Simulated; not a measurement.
A set of 12 reactions (hydrogenolysis), with CCSD(T)/CBS values in kJ/mol:

```tsv
reaction	ΔE
`[AlH2][NH][SiH2]O[SiH3]` + H₂ → `[SiH3]O[SiH3]` + `[NH2][AlH2]`	57.2
`N#C[SiH2]CF` + H₂ → `C#N` + `FC[SiH3]`	20.5
`C[SiH](F)CS` + H₂ → `C[SiH2]F` + CH₃SH	-12.4
`C[Si]1(F)CCO1` + H₂ → `C[SiH]1CCO1` + H–F	144.1
`C[Si](F)(F)[O][AlH2]` + H₂ → `C[SiH](F)[O][AlH2]` + H–F	145.9
`N#CC(F)(F)F` + H₂ → `N#CC(F)F` + H–F	-68.2
`FC(F)(F)CBr` + H₂ → `FC(F)CBr` + H–F	-50.0
`BCB(N)[SiH3]` + H₂ → `BCBN` + SiH₄	-36.8
`C[O][Ge]([OH])([F])[Cl]` + H₂ → `C[O][GeH]([OH])[Cl]` + H–F	41.5
`N[Si@@H]1S[C@@H]1F` + H₂ → `N[SiH]1CS1` + H–F	-118.2
`CS[Si]O` + H₂ → `CS[SiH]` + H₂O	102.0
`NC(O)N[SiH3]` + H₂ → `NCN[SiH3]` + H₂O	-59.5
```

Gas-phase electronic energies from the program, PBE0-D4/def2-TZVP geometries. CBS: MP2 limit from def2 TZ/QZ plus the TZ coupled-cluster correction, frozen cores. This one scheme is used for every species. DFT in def2-TZVPP. B3LYP here is the variant with VWN-RPA as its local correlation; programs differ in this. For Br, Ge outer-core shells are correlated without core-valence functions, which leaves a few kJ/mol of doubt a bond. Scalar relativity is left out up to krypton. Each species was taken in one conformer, which may not be the lowest.

Task: Give the mean, mean absolute and largest difference (level minus CCSD(T)/CBS, kJ/mol) for: PBE-D4, r2SCAN-D4, ωB97M-V, PBE, PBE0, B3LYP, HF/def2-TZVPP, SCS-MP2/def2-TZVPP, CCSD/def2-TZVPP, CCSD(T)/def2-TZVPP, HF/def2-QZVPP, MP2/def2-QZVPP, MP2/CBS(def2), CCSD/CBS(def2). (Estimate.)

Result: the program gave:
```tsv
level	mean	mean absolute	largest
PBE-D4	5.2	7.7	22.2
r2SCAN-D4	10.3	10.3	22.0
ωB97M-V	5.3	6.4	13.8
PBE	1.3	7.6	20.6
PBE0	-2.3	6.2	-11.9
B3LYP	-2.1	7.1	-17.5
HF/def2-TZVPP	-9.2	11.9	-37.8
SCS-MP2/def2-TZVPP	0.7	3.5	-8.7
CCSD/def2-TZVPP	-2.6	3.9	-8.8
CCSD(T)/def2-TZVPP	1.1	2.8	6.3
HF/def2-QZVPP	-9.0	12.3	-38.2
MP2/def2-QZVPP	2.4	3.8	8.9
MP2/CBS(def2)	1.8	4.3	9.0
CCSD/CBS(def2)	-3.7	3.7	-6.5
```

The largest T1 diagnostic in the set is 0.016, for `CS[SiH]` (customary mark 0.02).

CCSD(T)/CBS is a level of theory with its own doubt, and the functionals carry their triple-zeta basis error, so these figures describe this set and don't rank the functionals.

Wall-clock times of runs on species here (2 to 14 atoms): PBE-D4/def2-TZVPP single point (31 runs), 0.1 to 6 s each on 2 to 4 threads, plus one NVIDIA H100 GPU for one of the runs; B97M-V/def2-TZVPP single point (21 runs), 0.15 to 14 s each on 2 to 4 threads; MP2/def2-QZVPP single point (23 runs), 4.4 to 39 s each on 2 to 4 threads, plus one NVIDIA H100 GPU for 2 of the runs; PBE0-D4/def2-TZVP vibrational analysis (21 runs), 0.15 s to 3.2 min each on 2 to 4 threads. They ran on various AMD EPYC, Arm Neoverse and Intel Xeon processors (where recorded). Some hosts and some GPUs were shared with other jobs. The program was a development build.
